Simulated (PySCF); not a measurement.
A mixed set of molecules.

All values: PBE0/def2-SVPD (PySCF) at GFN2-xTB geometries, gas phase, one conformer each. Core orbitals are frozen in the response; Δα² is half the sum of the squared differences of the principal polarisabilities.

**Question.** Rank by HOMO–LUMO gap, highest first.
A. `O[SiH2]C(F)(F)C(F)(F)F`
B. `C[C@H]1CC[Si]1(N)N`
C. `O=C(NCC[SiH3])C#C`
D. `C#CCF`
E. `CCC[P@H](=O)C(C)=O`
F. `C[Si](N)(N)C1CC1`

**Answer.** A (8.57 eV), D (8.25 eV), F (7.48 eV), B (7.00 eV), C (6.71 eV), E (5.62 eV).

**Question.** Rank by dipole moment, lowest first.
A. `[OH:1][SiH2:2][C:3]([F:4])([F:5])[C:6]([F:7])([F:8])[F:9]` with H–O1–Si2–C3 -45°, O1–Si2–C3–F4 -162°
B. `[CH:1]#[C:2][C:3](=[O:4])[NH:5][CH2:6][CH2:7][SiH3:8]` with C2–C3–N5–C6 175°, C3–N5–C6–C7 -101°, N5–C6–C7–Si8 59°
C. `[CH3:1][CH2:2][CH2:3][P@H:4](=[O:5])[C:6]([CH3:7])=[O:8]` with C1–C2–C3–P4 -62°, C2–C3–P4–O5 -47°, C3–P4–C6–C7 101°
D. `[CH3:1][C@H:2]1[CH2:3][CH2:4][Si:5]1([NH2:6])[NH2:7]` with C4–Si5–N6–H 90° and -45°, C4–Si5–N7–H 179° and 44°, C1–C2–C3–C4 135°, C2–C3–C4–Si5 -12°, C3–C4–Si5–N6 121°, C1–C2–Si5–C4 -128°
E. `[CH3:1][Si:2]([NH2:3])([NH2:4])[CH:5]1[CH2:6][CH2:7]1` with C1–Si2–N3–H -49° and 177°, C1–Si2–N4–H 60° and -73°, C1–Si2–C5–C6 -102°
F. `[CH:1]#[C:2][Si@@:3]1([OH:4])[CH2:5][CH2:6][CH2:7][NH:8]1` with C2–Si3–O4–H -173°, C2–Si3–C5–C6 132°, Si3–C5–C6–C7 -32°, C5–C6–C7–N8 44°, C6–C7–N8–Si3 -36°

**Answer.** E (0.31 D), D (0.58 D), F (1.63 D), A (2.18 D), C (2.34 D), B (3.85 D).

**Question.** Rank by HOMO energy, highest first.
A. `C[Si](N)(N)C1CC1`
B. `CCC[P@H](=O)C(C)=O`
C. `O[SiH2]C(F)(F)C(F)(F)F`
D. `C(NCC[SiH3])(=O)C#C`
E. `C#CCF`
F. `C[C@H]1CC[Si]1(N)N`

**Answer.** F (-6.64 eV), A (-7.01 eV), B (-7.20 eV), D (-7.73 eV), E (-8.28 eV), C (-9.11 eV).

All values together:

```tsv
SMILES	formula	μ (D)	HOMO (eV)	LUMO (eV)	α (Å³)	Δα (Å³)	electrons	α per electron (Å³)
C#CC(=O)NCC[SiH3]	C5H9NOSi	3.85	-7.73	-1.02	14.28	5.28	68	0.210
C#CCF	C3H3F	1.75	-8.28	-0.03	5.28	3.16	30	0.176
O[SiH2]C(F)(F)C(F)(F)F	C2H3F5OSi	2.18	-9.11	-0.54	8.50	0.98	82	0.104
CCC[P@H](=O)C(C)=O	C5H11O2P	2.34	-7.20	-1.58	13.28	4.02	72	0.184
C[Si](N)(N)C1CC1	C4H12N2Si	0.31	-7.01	0.47	12.89	2.30	64	0.201
C#C[Si@@]1(O)CCCN1	C5H9NOSi	1.63	-6.92	0.17	13.25	4.56	68	0.195
C[C@H]1CC[Si]1(N)N	C4H12N2Si	0.58	-6.64	0.36	12.93	1.95	64	0.202
```

Conformers: `[CH:1]#[C:2][C:3](=[O:4])[NH:5][CH2:6][CH2:7][SiH3:8]` with C2–C3–N5–C6 175°, C3–N5–C6–C7 -101°, N5–C6–C7–Si8 59°; `[OH:1][SiH2:2][C:3]([F:4])([F:5])[C:6]([F:7])([F:8])[F:9]` with H–O1–Si2–C3 -45°, O1–Si2–C3–F4 -162°; `[CH3:1][CH2:2][CH2:3][P@H:4](=[O:5])[C:6]([CH3:7])=[O:8]` with C1–C2–C3–P4 -62°, C2–C3–P4–O5 -47°, C3–P4–C6–C7 101°; `[CH3:1][Si:2]([NH2:3])([NH2:4])[CH:5]1[CH2:6][CH2:7]1` with C1–Si2–N3–H -49° and 177°, C1–Si2–N4–H 60° and -73°, C1–Si2–C5–C6 -102°; `[CH:1]#[C:2][Si@@:3]1([OH:4])[CH2:5][CH2:6][CH2:7][NH:8]1` with C2–Si3–O4–H -173°, C2–Si3–C5–C6 132°, Si3–C5–C6–C7 -32°, C5–C6–C7–N8 44°, C6–C7–N8–Si3 -36°; `[CH3:1][C@H:2]1[CH2:3][CH2:4][Si:5]1([NH2:6])[NH2:7]` with C4–Si5–N6–H 90° and -45°, C4–Si5–N7–H 179° and 44°, C1–C2–C3–C4 135°, C2–C3–C4–Si5 -12°, C3–C4–Si5–N6 121°, C1–C2–Si5–C4 -128°.

**Question.** How closely does the mean polarisability follow the number of electrons in this set?

**Answer.** The correlation coefficient is 0.59; α per electron runs from 0.104 to 0.210 Å³.

Time and hardware: 7 timed runs behind this (TDDFT PBE0/def2-SVPD; inputs of 7 to 19 atoms) took 9.2 s to 1.7 min of wall time each (median 63 s), on one thread of various Arm Neoverse and Intel Xeon processors (where recorded). Some hosts were shared with other jobs, which can slow a run.
